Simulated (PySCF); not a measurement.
Calculation: B3LYP-D3(BJ)/def2-TZVP // B3LYP-D3(BJ)/def2-SVP in PySCF. Isolated molecules, 0 K electronic values unless said otherwise. B3LYP has the VWN-RPA correlation part, as in Gaussian. Excitations are Tamm–Dancoff values on a coarser integration grid. The basis has no diffuse functions, so Rydberg states are missing or too high.

Reference species (SMILES): `[F][Ge]([F])([F])[F]` (neutral, multiplicity 1).

```json
{
 "S1 excitation (TDA)": "8.42 eV",
 "HOMO–LUMO gap": "9.95 eV",
 "LUMO": "-2.40 eV"
}
```

Changed species: `C[O][Ge]([F])([F])[F]` (1 of 4 F replaced by OCH3; the reference has 0 of 4 F replaced by OCH3).

Give the shifts of the S1 excitation (TDA), HOMO–LUMO gap and LUMO.

the S1 excitation (TDA) drops by 2.19 eV, to 6.23 eV; the HOMO–LUMO gap drops by 2.46 eV, to 7.49 eV; the LUMO goes up by 0.77 eV, to -1.63 eV.
